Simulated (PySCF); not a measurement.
## C4H9FO4Si: full NMR table

* Formula: C4H9FO4Si
* SMILES: CO[Si](F)(OC)OC(C)=O
* Point group of the computed structure: C1
* Degrees of unsaturation: 1
* Carbon signals: 3
* Proton signals: 2

Mapped SMILES: `[CH3:1][O:2][Si:3]([F:4])([O:5][CH3:6])[O:7][C:8]([CH3:9])=[O:10]`. Hydrogens are named by the atom that carries them.

One computed conformer, non-relativistic Hamiltonian, equivalent nuclei averaged, no solvent model. Geometry from GFN2-xTB; GIAO PBE0/pcSseg-1 shieldings; PySCF 2.14.0 with density-fitted response routines.

δ = σ(ref) − σ, references computed at the same level: TMS for ¹H (σ = 31.72 ppm), ¹³C (σ = 186.93 ppm), ²⁹Si (σ = 349.16 ppm); ¹⁹F (σ = 170.95 ppm) vs CFCl3; H2O for ¹⁷O (σ = 336.08 ppm).

```tsv
carbon	δC, type	δH (multiplicity)	HMBC from (2–3 bonds)	span of the C tensor (ppm)
C1/C6	54.0, CH3	4.08 (s)	–	80
C8	174.5, C	–	H(C9)	170
C9	24.2, CH3	2.12 (s)	–	54
```

Other nuclei:
| atoms | nucleus | environment | δ (ppm) | σ (ppm) |
| --- | --- | --- | --- | --- |
| F4 | ¹⁹F | fluorine bonded to Si | -165.8 | 336.8 |
| Si3 | ²⁹Si | silicon bonded to F, 3 O | -93.6 | 442.8 |
| O10 | ¹⁷O | carbonyl oxygen | 461.4 | -125.3 |
| O7 | ¹⁷O | oxygen bonded to C, Si | 223.1 | 113.0 |
| O2/O5 | ¹⁷O | oxygen bonded to C, Si | 20.7 | 315.3 |

Carbon types of the structure: 1 × C, 3 × CH3, which accounts for all hydrogens. δC 174.5: carbonyl carbon. δC 54.0: methyl carbon bonded to O; the inductive effect lowers its shielding. δC 24.2: methyl carbon α to a carbonyl; the adjacent C=O deshields it moderately. δH 4.08: hydrogen on a methyl carbon bonded to O; its carbon carries O, hence the downfield position. δH 2.12: hydrogen on a methyl carbon α to a carbonyl; α to C=O.

Splittings by ¹⁹F in the carbon and heteronuclear signals aren't shown, as no couplings were computed. Shifts are as computed. Against solution values, carbons near 30 ppm lie about +3 ppm off and those near 130 ppm about +5 ppm. Of 1211 compounds with measured shifts, 218 miss one by over three times the rms of a fit or turn the order of signals round; such compounds aren't used in these exercises. Unscaled 19F shifts against computed CFCl3 carry errors that often reach 10 to 50 ppm. Unscaled 17O shifts of doubly bonded oxygen tend to come out too high, by tens of ppm or more. Experimental scales use liquid or dissolved standards, which lie at an offset from isolated H2O (liquid H2O: subtract about 36 ppm). No couplings were computed; multiplicities are counted from neighbouring protons, with m where these are inequivalent, close in shift, in a saturated or five-membered ring or joined by F or P, and br s for small geminal =CH2 splittings.

The PBE0/pcSseg-1 NMR shielding run behind this (19 atoms in its input) took 63 s (wall time) on one thread of Arm Neoverse V1, with a peak memory of 1.1 GiB. The host was shared, so the time is rough.
